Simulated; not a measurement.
Problem. Spin polarisation of the 3p1 shell in Al. Start: [Ne] 3s2 3p(up 0.5, down 0.5); electrons of 3p are moved from spin down to spin up, other shells keep equal spins. Calculated with a radial shooting solver on a logarithmic mesh with Libxc functionals: scalar-relativistic Kohn-Sham, r2SCAN, spin-polarised, spherical densities, finite nucleus; meta-GGA in the generalised Kohn-Sham scheme; Fermi nuclear charge, rms radius of each element as measured or else 0.836 A^(1/3) + 0.57 fm. Estimate the energy gained and the exchange splitting at a moment of 1 Bohr magnetons.

Solution. At moment 1 the spin-polarisation energy is -0.262 eV and the 3p exchange splitting 1.057 eV, that is 1.057 eV per Bohr magneton; E = -I m^2/4 would give I = 1.050 eV.

Of two timed runs behind this, the shorter needed 0.13 s of wall time and the longer 0.15 s, on one thread (processor not recorded).
